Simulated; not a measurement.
Consider the substitution at a C–C bond: `BC(B)C` + `C[S][Mg][SH]` → `C[S][Mg][S]C` + `BCB`.

Computed with an electronic-structure code on PBE0-D4/def2-TZVP structures; ΔE is electronic, products minus reactants. CBS: MP2 limit from def2 TZ/QZ plus the TZ coupled-cluster correction, frozen cores. Functionals use def2-TZVPP. For Mg outer-core shells are correlated without core-valence functions, which leaves a few kJ/mol of doubt a bond. One conformer a species, not always the lowest.

`BC(B)C`:

Cartesian coordinates in Å:
```
B 1.250 -0.490 0.726
C 0.045 0.275 0.123
B 0.411 0.578 -1.351
C -1.353 -0.253 0.416
H 1.098 -1.568 1.228
H 2.346 -0.012 0.694
H 0.242 1.279 0.560
H 1.415 1.175 -1.614
H -0.303 0.217 -2.243
H -1.534 -0.361 1.488
H -2.130 0.399 0.010
H -1.487 -1.238 -0.037
```

`C[S][Mg][SH]`:

```xyz
8

C     1.080    1.226    0.712
S    -0.672    1.400    0.223
Mg   -1.135   -0.581   -0.812
S    -1.578   -2.561   -1.866
H     1.734    1.115   -0.152
H     1.355    2.144    1.231
H     1.232    0.392    1.396
H    -2.017   -3.135   -0.731
```

`C[S][Mg][S]C`:

Cartesian coordinates in Å:
```
C -1.124 2.224 1.683
S -1.909 1.611 0.152
Mg -0.921 -0.423 -0.178
S 0.082 -2.450 -0.503
C 1.479 -2.061 -1.615
H -1.334 1.578 2.535
H -1.552 3.205 1.888
H -0.046 2.342 1.571
H 2.180 -1.362 -1.160
H 2.006 -2.997 -1.800
H 1.140 -1.667 -2.572
```

`BCB`:

Cartesian coordinates in Å:
```
B 0.888 -0.870 0.349
C -0.332 0.069 0.531
B -0.542 0.877 -0.776
H 0.868 -1.712 -0.502
H 1.863 -0.765 1.034
H -0.324 0.664 1.443
H -1.182 -0.637 0.509
H -0.469 2.072 -0.788
H -0.771 0.302 -1.800
```

| level | ΔE (eV) |
| --- | --- |
| PBE-D4 | 0.23 |
| PBE0-D4 | 0.25 |
| SCS-MP2/def2-QZVPP | 0.23 |
| MP2/CBS(def2) | 0.24 |

Q: What does CCSD(T)/CBS give? (Estimate.)

A: Computed: +0.25 eV. The listed levels differ from it by -0.02, 0.00, -0.02, -0.01 eV.

Largest T1 diagnostic among the species: 0.011.

In def2-TZVPP, CCSD(T) changes the Hartree–Fock value by +0.06 eV (the triples alone add −0.00 eV) and MP2 changes it by +0.05 eV.

CCSD(T)/CBS has its own doubt, a few kJ/mol and more with outer-core shells, so smaller differences from it don't rank the levels.

Wall times of runs on species here (8 to 12 atoms): PBE-D4/def2-TZVPP single point (4 runs), 1.7 to 3.7 s each on 2 to 4 threads; CCSD(T)/def2-QZVPP single point, 11 s on one NVIDIA H100 GPU, with 2 threads; CCSD(T)/def2-TZVPP single point (4 runs), 2.7 s to 9.4 min each on 2 to 4 threads, plus one NVIDIA H100 GPU for one of the runs; PBE0-D4/def2-TZVP vibrational analysis (3 runs), 60 s to 3.3 min each on 2 to 4 threads. They ran on various AMD EPYC, Arm Neoverse and Intel Xeon processors. The hosts and some GPUs were shared with other jobs. The program was a development build.
